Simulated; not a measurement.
Reaction (redistribution): `O=[C]([SeH])[InH][OH]` + `N[SiH2]N` → `[NH2][InH][OH]` + `N[SiH2]C(=O)[SeH]`

Gas-phase electronic energies from the program, PBE0-D4/def2-TZVP geometries. CCSD(T)/CBS adds triple-zeta CCSD(T) − MP2 to the extrapolated MP2 energy (def2 sets, frozen cores). This one scheme is used for every species. DFT in def2-TZVPP. def2 core potentials past Kr. For In, Se outer-core shells are correlated without core-valence functions, which leaves a few kJ/mol of doubt a bond. Scalar relativity is left out up to krypton. One conformer a species, not always the lowest.

`O=[C]([SeH])[InH][OH]`:

Z-matrix (Å, degrees):
```
C
Se 1 1.960
In 1 2.228 2 117.0
O 1 1.191 2 122.8 3 179.9
H 2 1.472 1 95.7 3 -179.9
O 3 1.980 1 105.7 2 -179.8
H 3 1.703 1 135.4 2 0.2
H 6 0.961 3 111.4 1 -0.0
```

`N[SiH2]N`:

Cartesian coordinates in Å:
```
N 1.004 -0.819 0.671
Si 0.224 0.494 -0.101
N -1.368 0.016 -0.508
H 0.633 -1.234 1.510
H 2.001 -0.934 0.601
H 1.142 0.830 -1.228
H 0.019 1.733 0.706
H -2.110 0.694 -0.552
H -1.545 -0.779 -1.099
```

`[NH2][InH][OH]`:

Z-matrix (Å, degrees):
```
N
In 1 2.003
H 1 1.007 2 120.9
H 1 1.009 2 117.7 3 -140.7
O 2 1.990 1 107.5 3 159.0
H 2 1.701 1 129.7 3 -26.0
H 5 0.959 2 113.7 1 175.5
```

`N[SiH2]C(=O)[SeH]`:

```xyz
10

N    -1.426   -0.115   -1.325
Si   -0.274    0.488   -0.226
C     0.775   -0.864    0.667
O     0.665   -2.041    0.498
Se    2.116   -0.182    1.946
H    -2.254   -0.577   -0.985
H    -1.128   -0.511   -2.202
H    -0.953    1.237    0.859
H     0.710    1.339   -0.938
H     1.768    1.227    1.706
```

(1) Is it downhill or uphill in electronic energy at CCSD(T)/CBS, and by how much? (Best estimate.)

(2) What do these levels give: PBE0-D4, ωB97M-V, B2PLYP, SCS-MP2/def2-TZVPP, SCS-MP2/def2-QZVPP, CCSD/CBS(def2)? (An estimate is asked.)

Largest T1 diagnostic among the species: 0.017.

Answers

(1) The program gave: Uphill: ΔE = +37.2 kJ/mol.

(2) Computed: PBE0-D4 41.5, ωB97M-V 42.2, B2PLYP 44.4, SCS-MP2/def2-TZVPP 41.0, SCS-MP2/def2-QZVPP 39.1, CCSD/CBS(def2) 37.6 kJ/mol.

In def2-TZVPP, CCSD(T) changes the Hartree–Fock value by −5.2 kJ/mol (the triples alone add −0.4 kJ/mol) and MP2 changes it by −4.5 kJ/mol.

Wall times of runs on species here (7 to 10 atoms): PBE0-D4/def2-TZVPP single point (4 runs), 1.7 to 11 s each on 2 to 4 threads; B97M-V/def2-TZVPP single point (3 runs), 4.6 to 26 s each on 2 to 4 threads; CCSD(T)/def2-QZVPP single point (2 runs), 6 to 12 s each on one NVIDIA H100 GPU, with 2 threads; MP2/def2-QZVPP single point (2 runs), 23 to 56 s each on 4 threads; PBE0-D4/def2-TZVP vibrational analysis (3 runs), 53 s to 6.2 min each on 2 to 4 threads; CCSD(T)/def2-TZVPP single point (4 runs), 2.1 s to 13 min each on 2 to 4 threads, plus one NVIDIA H100 GPU for 2 of the runs. They ran on various AMD EPYC and Intel Xeon processors. The hosts and some GPUs were shared, and the program was a development build.
